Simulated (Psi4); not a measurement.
**MP2, SCS-MP2 and SOS-MP2 from spin components**

System: C$_{4}$H$_{8}$O$_{2}$ (SMILES C1COCCO1), singlet, 1,4-dioxane in its twist-boat form (not the more stable chair), geometry from GFN2-xTB. Level: MP2/3-21G (Psi4). Sums are taken with unrounded values, so a last digit can differ.

The Psi4 input:
```
memory 2 GB

molecule {
0 1
  C     1.24760208    0.54566382   -0.00331419
  C     0.93082228   -0.85695853    0.50345098
  O    -0.15991025   -1.43150908   -0.19448444
  C    -1.07917808   -0.47111564   -0.68388278
  C    -1.09924628    0.78241036    0.18374599
  O     0.15991025    1.43150908    0.19448444
  H     2.09693148    0.96680557    0.53998539
  H     1.50161800    0.49859197   -1.07264938
  H     1.78470278   -1.52148733    0.35118538
  H     0.70520466   -0.81394478    1.57930603
  H    -0.81802512   -0.19601868   -1.71651940
  H    -2.06088120   -0.95084892   -0.68707632
  H    -1.82075306    1.50553068   -0.20409445
  H    -1.38879754    0.51137149    1.20986274
}

set basis 3-21g

energy('mp2')
print_variables()
```

It gave an SCF energy of -304.116714 Eh, a same-spin correlation energy of -0.138917 Eh and an opposite-spin one of -0.456050 Eh.

Q: Work out the MP2, SCS-MP2 (6/5 and 1/3) and SOS-MP2 (1.3 and 0) correlation and total energies.

A: MP2: -0.456050 + (-0.138917) = -0.594967 Eh, total -304.711681 Eh, as the program printed. SCS-MP2: 1.2 × (-0.456050) + (-0.138917)/3 = -0.593566 Eh, total -304.710280 Eh. SOS-MP2: 1.3 × (-0.456050) = -0.592865 Eh, total -304.709579 Eh. Opposite spins carry 77 % of the MP2 correlation; same-spin pairs are already kept apart by exchange.
